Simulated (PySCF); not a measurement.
Species: C2H6SeSi.
Cartesian coordinates in Å at the PBE0-D3(BJ)/def2-SVP level; atoms count from 1:
```
atom  x, y, z in Å
C1    -1.0528   -1.1197   -0.0193
C2    -0.8212    0.1957   -0.0822
Si3    0.8743    0.9739    0.0334
Se4    2.5344   -0.5983    0.0196
H5    -2.0648   -1.5334   -0.0885
H6    -0.2332   -1.8371    0.1068
H7    -1.6777    0.8725   -0.2106
H8     1.0644    1.9457   -1.0855
H9     1.0635    1.6961    1.3272
H10    2.2499   -0.9932   -1.3697
```

The closed-shell ground state was solved at several levels (PySCF, density fitting, gas phase). The calculation is non-relativistic and has no spin–orbit coupling, an omission that weighs most on selenium.

```tsv
level	basis functions	total energy (Eh)	HOMO (eV)	LUMO (eV)	gap (eV)	dipole (D)
LC-wPBE/def2-SVPD	153	-2769.9564	-9.67	1.56	11.23	1.56
CAM-B3LYP/def2-SVPD	153	-2770.5078	-8.30	0.45	8.75	1.49
LDA/pcSseg-2	262	-2765.6521	-6.09	-1.91	4.18	1.43
KT3/pcSseg-2	262	-2783.3488	-6.01	-1.62	4.39	1.33
PBE/pcSseg-2	262	-2770.3429	-5.96	-1.70	4.26	1.38
BP86/pcSseg-2	262	-2771.2718	-6.05	-1.77	4.28	1.41
PBE0/pcSseg-2	262	-2770.4507	-7.09	-0.71	6.38	1.47
```

(1) What might PBE0/def2-TZVPD (228 basis functions) give for the same quantities?

(2) Over all these levels, which gives the widest orbital gap and which the narrowest?

(3) How far do the dipole and the HOMO energy spread over the levels?

Answers

(1) Total energy -2770.4010 Eh, HOMO -7.08 eV, LUMO -0.72 eV, gap 6.36 eV, dipole 1.44 D.

(2) LC-wPBE/def2-SVPD (range-separated hybrid) has the widest, 11.23 eV, and LDA/pcSseg-2 (LDA) the narrowest, 4.18 eV. Functional and basis both differ between the two, so the spread mixes both effects.

(3) The dipole runs from 1.33 to 1.56 D (mean 1.44 D) and the HOMO from -9.67 to -5.96 eV.

One conformer stands for the species.

Timing: 8 timed runs behind this (inputs of 10 atoms) took 30 s to 1.7 min of wall time each (median 34 s), on one thread of Arm Neoverse N1 or Arm Neoverse V2. Among them: LDA/pcSseg-2 NMR shielding, 30 s; PBE0/pcSseg-2 NMR shielding, 31 s; BP86/pcSseg-2 NMR shielding, 34 s; PBE/pcSseg-2 NMR shielding, 34 s; TDDFT LC-wPBE/def2-SVPD, 63 s; TDDFT CAM-B3LYP/def2-SVPD, 1.7 min. This isn't a like-for-like benchmark. The hosts were shared with other jobs.
